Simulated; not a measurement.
Series CuX(AsH3): r2SCAN-D4/def2-TZVP single points on relaxed structures, gas phase. Binding counts from free atoms in the multiplicity of their measured ground term, without zero-point energy. Singlets are spin-restricted. Names give formal oxidation states. A dash marks a value that wasn't run or was left out as unsound. The structures are stationary points that may keep the symmetry of their start. Remarks come from the PBE and PBE0 runs and from stability tests at other levels; not every state was tested. HOMO above LUMO (over both spins in singlets and doublets, within one spin in higher multiplets; at PBE or PBE0), or a gap under 0.15 eV within one spin, warns that the state may not be the lowest or that an electron is smeared out.

| species | atoms | state | geometry | HOMO (eV) | LUMO (eV) | gap (eV) | vertical IE (eV) | vertical triplet (eV) | binding per atom (eV) | lowest of the spins relaxed | point group (within 0.1 Å) | remarks |
| --- | --- | --- | --- | --- | --- | --- | --- | --- | --- | --- | --- | --- |
| Cu(AsH3)(SH) (CuAsH4S) | 7 | singlet | B3LYP-D4/def2-SVP | -4.86 | -1.47 | 3.39 | 7.79 | 4.03 | 2.54 | – | – | – |
| Cu(AsH3)(OH) (CuAsOH4) | 7 | singlet | PBE-D4/def2-TZVP | -4.99 | -1.29 | 3.70 | 8.27 | 4.11 | 2.71 | – | – | – |
| Cu(AsH3)(NH2) (CuAsNH5) | 8 | singlet | PBE0-D4/def2-SVP | -4.27 | -1.13 | 3.13 | 7.26 | 3.57 | 2.67 | – | – | – |
| Cu(AsH3)(SiH3) (CuSiAsH6) | 9 | singlet | PBE0-D4/def2-SVP | -5.39 | -1.54 | 3.84 | 8.07 | 3.71 | 2.57 | – | C3 | – |
| Cu(AsH3)(vinyl) (C2H6AsCu) | 10 | singlet | PBE0-D4/def2-SVP | -4.97 | -1.32 | 3.65 | 7.79 | – | 3.29 | singlet, of singlet/triplet | – | – |
| Cu(AsH3)(SeMe) (CH6AsCuSe) | 10 | singlet | PBE-D4/def2-SVP | -4.42 | -1.56 | 2.86 | 7.11 | – | 2.97 | singlet, of singlet/triplet | – | – |
| Cu(AsH3)(OMe) (CH6AsCuO) | 10 | singlet | r2SCAN-D4/def2-SVP | -4.62 | -1.30 | 3.32 | 7.58 | 3.85 | 3.12 | – | – | – |
| Cu(AsH3)(N(SiH3)2) (CuSi2AsNH9) | 14 | singlet | r2SCAN-D4/def2-SVP | -5.23 | -1.56 | 3.66 | 7.66 | – | 2.94 | singlet, of singlet/triplet | – | – |
| Cu(AsH3)Ph (C6H8AsCu) | 16 | singlet | r2SCAN-D4/def2-SVP | -5.07 | -1.41 | 3.65 | – | 3.63 | 4.26 | – | – | restricted SCF unstable in HF, gap within one spin near zero at PBE or PBE0 (+1 doublet), gap within one spin near zero at PBE or PBE0 (triplet) |

Task: Estimate the rows for Cu(AsH3)H (CuAsH4) (singlet, B3LYP-D4/def2-TZVP geometry); Cu(AsH3)(CN) (CH3AsCuN) (singlet, B3LYP-D4/def2-SVP geometry); Cu(AsH3)Me (CH6AsCu) (singlet, B3LYP-D4/def2-SVP geometry); Cu(AsH3)(SMe) (CH6AsCuS) (singlet, PBE0-D4/def2-SVP geometry).

Result: 
| species | atoms | state | geometry | HOMO (eV) | LUMO (eV) | gap (eV) | vertical IE (eV) | vertical triplet (eV) | binding per atom (eV) | lowest of the spins relaxed | point group (within 0.1 Å) | remarks |
| --- | --- | --- | --- | --- | --- | --- | --- | --- | --- | --- | --- | --- |
| Cu(AsH3)H (CuAsH4) | 6 | singlet | B3LYP-D4/def2-TZVP | -5.10 | -1.22 | 3.88 | 8.34 | 4.16 | 2.24 | – | C3v | – |
| Cu(AsH3)(CN) (CH3AsCuN) | 7 | singlet | B3LYP-D4/def2-SVP | -6.32 | -1.93 | 4.39 | 9.49 | 4.53 | 3.30 | – | – | – |
| Cu(AsH3)Me (CH6AsCu) | 9 | singlet | B3LYP-D4/def2-SVP | -4.84 | -1.13 | 3.71 | 7.78 | 4.02 | 2.94 | – | C3 | gap within one spin near zero at PBE or PBE0 (triplet) |
| Cu(AsH3)(SMe) (CH6AsCuS) | 10 | singlet | PBE0-D4/def2-SVP | -4.42 | -1.45 | 2.97 | 7.19 | 3.51 | 3.03 | – | – | gap within one spin near zero at PBE or PBE0 (triplet) |

The gap (eV) runs from 2.86 (Cu(AsH3)(SeMe)) to 4.39 (Cu(AsH3)(CN)). The vertical IE (eV) runs from 7.11 (Cu(AsH3)(SeMe)) to 9.49 (Cu(AsH3)(CN)). The vertical triplet (eV) runs from 3.51 (Cu(AsH3)(SMe)) to 4.53 (Cu(AsH3)(CN)).

Timing: 64 of the runs behind this (inputs of 6 to 16 atoms) took 1.4 to 45 s of wall time each (median 8.5 s), on 2 to 4 threads of various AMD EPYC, Arm Neoverse and Intel Xeon processors, plus one NVIDIA H100 GPU for 4 of the runs. Among them: PBE0-D4/def2-TZVP single point (13 runs, 6 to 16 atoms), 1.4 to 14 s each on 2 to 4 threads, plus one NVIDIA H100 GPU for one of the runs; PBE-D4/def2-SVP relaxation (10 atoms), 5.5 s on 4 threads; B3LYP-D4/def2-TZVP relaxation (6 atoms), 8.5 s on 4 threads; B3LYP-D4/def2-SVP relaxation (3 runs, 7 to 9 atoms), 7 to 9 s each on 4 threads; PBE0-D4/def2-SVP relaxation (4 runs, 8 to 10 atoms), 8.5 to 16 s each on 4 threads; r2SCAN-D4/def2-SVP relaxation (3 runs, 10 to 16 atoms), 18 to 26 s each on 2 to 4 threads, plus one NVIDIA H100 GPU for one of the runs. Launch command of the longest: `dft run in.yaml --threads 4 --pin off --events-out ev --progress --plain --max-ram 3916MiB`. This isn't a like-for-like benchmark. The hosts and some GPUs were shared with other jobs. The program was a development build.
